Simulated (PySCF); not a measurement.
From one molecule to another.

First species: C5H9Cl3Si2.
InChI=1S/C5H9Cl3Si2/c6-5(7)10(8)9-3-1-2-4-9/h1-2,5,9-10H,3-4H2/t10-/m0/s1

Second species: C5H12FNSi2.
Atom-mapped SMILES: `[CH:1]#[C:2][Si@@H:3]([F:4])[C@H:5]([SiH3:6])[CH2:7][NH:8][CH3:9]` (hydrogens: H10 on C1; H11 on Si3; H12 on C5; H13, H14, H15 on Si6; H16, H17 on C7; H18 on N8; H19, H20, H21 on C9)

Levels: PBE0/pcSseg-1 for HOMO energy, LUMO energy and HOMO–LUMO gap. Geometries: GFN2-xTB. Each species is one conformer at its optimised geometry, gas phase, non-relativistic unless stated. Electronic properties by PySCF.

The conformers computed, where there is a choice (atom-mapped SMILES and torsion angles):
- `[CH:1]#[C:2][Si@@H:3]([F:4])[C@H:5]([SiH3:6])[CH2:7][NH:8][CH3:9]`: C2–Si3–C5–Si6 177°, Si3–C5–C7–N8 168°, C5–C7–N8–C9 -171°

The conformers of `ClC(Cl)[Si@@H](Cl)[SiH]1CC=CC1` aren't listed.

Values for the first species:

```
HOMO energy   : -7.31 eV
LUMO energy   : -0.88 eV
HOMO–LUMO gap : 6.43 eV
```

(1) Estimate the same properties for the second species, and the change in each.

Results:

(1) 
| property | first | second | second less first |
| --- | --- | --- | --- |
| HOMO energy | -7.31 eV | -6.94 eV | +0.37 eV |
| LUMO energy | -0.88 eV | -0.51 eV | +0.37 eV |
| HOMO–LUMO gap | 6.43 eV | 6.43 eV | 0.00 eV |

Of two timed runs behind this (PBE0/pcSseg-1 NMR shielding; inputs of 19 to 21 atoms), the shorter took 91 s of wall time and the longer 2.5 min, on one thread of Arm Neoverse N1. The hosts were shared with other jobs.
